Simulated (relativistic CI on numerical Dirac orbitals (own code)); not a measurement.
**Energy levels of Lv58+**

These numbers are calculated, not measured: Dirac-Coulomb-Breit CI, KLI orbitals optimised for each configuration, model QED (radiative potential, 1s self-energy scaled to tabulated hydrogen-like ionisation energies up to Z = 110 and extrapolated), unscaled Slater integrals (own radial code, finite nucleus).

Configuration list (outside the closed core [Ar] 3d10): 4s²4p⁶4d¹⁰4f¹², 4s²4p⁶4d⁹4f¹³, 4s²4p⁶4d¹⁰4f¹¹5s, 4s²4p⁶4d⁸4f¹⁴, 4s²4p⁶4d¹⁰4f¹⁰5s², 4s²4p⁵4d¹⁰4f¹³, 4s²4p⁶4d¹⁰4f¹¹5p, 4s²4p⁶4d¹⁰4f¹⁰5s5p, 4s²4p⁶4d⁹4f¹²5s, 4s²4p⁶4d⁹4f¹¹5s², 4s²4p⁶4d¹⁰4f¹¹5d, 4s²4p⁶4d⁸4f¹³5s, 4s²4p⁴4d¹⁰4f¹⁴, 4s²4p⁶4d¹⁰4f¹⁰5s5d, 4s²4p⁶4d¹⁰4f¹⁰5p², 4s4p⁶4d¹⁰4f¹³, 4s²4p⁶4d⁹4f¹²5p, 4s²4p⁵4d⁹4f¹⁴, 4s²4p⁶4d¹⁰4f¹¹5f, 4s²4p⁶4d¹⁰4f¹¹6s, 4s²4p⁶4d¹⁰4f¹¹5g, 4s²4p⁶4d⁸4f¹³5d, 4s²4p⁵4d¹⁰4f¹¹5s², 4s²4p⁵4d¹⁰4f¹²5s, 4p⁶4d¹⁰4f¹⁴, 4s²4p⁶4d¹⁰4f¹¹6d, 4s4p⁶4d⁹4f¹⁴, 4s²4p⁶4d¹⁰4f¹¹7s, 4s²4p⁴4d¹⁰4f¹³5s, 4s²4p⁴4d¹⁰4f¹³5p, 4s4p⁵4d¹⁰4f¹⁴, 4p⁶4d¹⁰4f¹³5s. Levels of other configurations are missing.

The lowest level is 4s²4p⁶4d¹⁰4f¹² ³H6, with 91 % of that term; Hund's rules for 4s²4p⁶4d¹⁰4f¹² give ³H with J = 6, in agreement.

```csv
No.,Configuration,Term,J,E (eV),%,Next component (%),Landé g
1,4s²4p⁶4d¹⁰4f¹²,³H,6,0.000,91,9 ¹I,1.142
2,4s²4p⁶4d¹⁰4f¹²,³F,4,2.163,60,36 ¹G,1.132
3,4s²4p⁶4d¹⁰4f¹²,¹D,2,11.084,53,31 ³P,1.088
4,4s²4p⁶4d¹⁰4f¹²,³P,0,25.640,53,46 ¹S,
5,4s²4p⁶4d¹⁰4f¹²,³H,5,45.659,100,,1.022
6,4s²4p⁶4d¹⁰4f¹²,¹G,4,48.576,39,37 ³F,1.032
7,4s²4p⁶4d¹⁰4f¹²,³F,3,49.412,100,,1.072
8,4s²4p⁶4d¹⁰4f¹²,³P,2,57.215,57,38 ³F,1.149
9,4s²4p⁶4d¹⁰4f¹²,¹I,6,58.609,91,9 ³H,1.003
10,4s²4p⁶4d¹⁰4f¹²,³P,1,62.528,100,,1.491
11,4s²4p⁶4d¹⁰4f¹²,³H,4,93.923,72,25 ¹G,0.853
12,4s²4p⁶4d¹⁰4f¹²,³F,2,101.348,46,42 ¹D,0.896
13,4s²4p⁶4d¹⁰4f¹²,¹S,0,119.436,53,47 ³P,
14,4f¹¹(4I°)5s,⁵I°,8,484.282,74,24 ³K°,1.204
15,4f¹¹(4I°)5s,³I°,7,487.466,54,17 ⁵I°,1.097
16,4f¹¹(2G°)5s,³G°,5,491.175,47,35 ⁵F°,1.228
17,4f¹¹(4F°)5s,³F°,4,493.009,25,25 ¹G°,1.045
18,4f¹¹(2H°)5s,³H°,6,493.884,49,40 ⁵G°,1.209
19,4f¹¹(2P°)5s,³P°,2,495.888,40,24 ³D°,1.381
20,4f¹¹(4G°)5s,³G°,5,496.036,29,27 ¹H°,1.059
21,4f¹¹(2D°)5s,³D°,1,496.718,41,25 ¹P°,0.918
22,4f¹¹(2D°)5s,³D°,3,504.095,61,15 ⁵D°,1.293
23,4f¹¹(2D°)5s,³D°,2,505.272,35,33 ¹D°,1.008
24,4f¹¹(2F°)5s,³F°,4,508.628,52,20 ⁵D°,1.255
25,4f¹¹(2F°)5s,¹F°,3,510.150,28,26 ³F°,1.032
26,4f¹¹(4I°)5s,⁵I°,7,530.269,72,19 ³I°,1.146
27,4f¹¹(4I°)5s,⁵I°,6,531.591,48,40 ³I°,1.026
28,4f¹¹(4F°)5s,⁵F°,5,536.582,38,29 ³H°,1.146
29,4f¹¹(2H°)5s,³H°,4,536.885,32,29 ⁵F°,1.004
30,4f¹¹(2H°)5s,³H°,6,537.935,39,36 ⁵G°,1.181
31,4f¹¹(2K°)5s,³K°,8,539.180,51,24 ⁵I°,1.116
32,4f¹¹(4F°)5s,⁵F°,4,539.309,29,29 ³F°,1.143
33,4f¹¹(2G°)5s,³G°,3,539.560,34,33 ⁵F°,1.018
34,4f¹¹(2H°)5s,¹H°,5,539.575,29,25 ⁵G°,1.059
35,4f¹¹(4S°)5s,⁵S°,2,539.577,48,23 ³D°,1.511
36,4f¹¹(2K°)5s,³K°,7,540.598,28,25 ³L°,1.002
37,4f¹¹(4S°)5s,³S°,1,541.372,44,24 ⁵F°,1.097
38,4f¹¹(4G°)5s,⁵G°,5,542.728,44,27 ³G°,1.209
39,4f¹¹(2D°)5s,³D°,3,543.895,53,23 ³F°,1.259
40,4f¹¹(4G°)5s,³G°,4,544.304,34,32 ⁵G°,1.092
41,4f¹¹(2D°)5s,¹D°,2,545.050,40,21 ³D°,0.992
42,4f¹¹(2P°)5s,³P°,0,545.294,75,25 ⁵D°,
43,4f¹¹(2P°)5s,³P°,1,546.419,45,27 ¹P°,1.291
44,4f¹¹(2I°)5s,³I°,7,546.693,72,16 ¹K°,1.095
45,4f¹¹(2I°)5s,³I°,6,546.724,58,17 ³K°,1.022
46,4s²4p⁶4d⁹4f¹³,³H°,6,547.749,100,,1.156
47,4f¹¹(2I°)5s,¹I°,6,548.197,54,26 ³H°,1.044
48,4f¹¹(2I°)5s,³I°,5,548.233,46,21 ³H°,0.953
49,4f¹¹(2L°)5s,³L°,9,548.283,100,,1.100
50,4f¹¹(4D°)5s,⁵D°,2,549.281,37,20 ³F°,1.091
51,4f¹¹(4D°)5s,⁵D°,4,549.564,62,15 ³G°,1.347
52,4f¹¹(2L°)5s,¹L°,8,549.623,53,46 ³L°,0.996
53,4f¹¹(2D°)5s,³D°,1,549.851,65,15 ⁵D°,0.746
54,4s²4p⁶4d⁹4f¹³,³F°,4,549.974,62,35 ¹G°,1.142
55,4f¹¹(4D°)5s,³D°,2,550.728,35,23 ³F°,0.851
56,4f¹¹(2F°)5s,³F°,3,550.952,22,18 ⁵D°,1.085
57,4f¹¹(4D°)5s,³D°,3,552.393,54,11 ³G°,1.202
58,4f¹¹(2H°)5s,³H°,4,556.551,54,25 ³G°,0.893
59,4f¹¹(2G°)5s,³G°,5,556.669,40,28 ³H°,1.084
60,4s²4p⁶4d⁹4f¹³,¹D°,2,560.909,57,25 ³P°,1.078
61,4f¹¹(2G°)5s,³G°,3,562.919,76,10 ³F°,0.822
62,4f¹¹(2G°)5s,³G°,4,563.362,39,36 ¹G°,1.076
63,4s²4p⁶4d⁹4f¹³,³G°,5,569.222,88,8 ¹H°,1.166
64,4s²4p⁶4d⁹4f¹³,³D°,3,570.007,52,37 ¹F°,1.160
65,4f¹¹(2F°)5s,³F°,2,575.699,91,3 ⁵G°,0.668
66,4f¹¹(2F°)5s,³F°,3,576.703,53,38 ¹F°,1.048
67,4f¹¹(4I°)5s,⁵I°,5,579.248,58,13 ¹H°,0.927
68,4f¹¹(4I°)5s,⁵I°,6,579.490,40,33 ³I°,1.074
69,4s²4p⁶4d⁹4f¹³,¹P°,1,580.042,51,35 ³P°,1.099
70,4f¹¹(4I°)5s,⁵I°,4,583.328,40,27 ³G°,0.887
```

Energies count from the lowest computed level; ° marks odd parity. Percentages are summed over parent terms; the parents shown are those of the largest component, closed shells are left out there.

The mean weight of the leading LS term, summed over parents, in these 70 levels is 54 %, and that of the leading jj configuration (from the same eigenvectors) 99 %, so jj coupling describes them better and the LS labels are nominal.

At this charge energies of transitions that change n are usually good to better than 1 %, and those within a shell (Δn = 0) to a few per cent.

LS names give the leading component of a level, which can be under half, so a name can repeat, a term be missing and a line seem to break the LS rules.

Cost: the run behind this needed 17 s on one thread (processor not recorded).
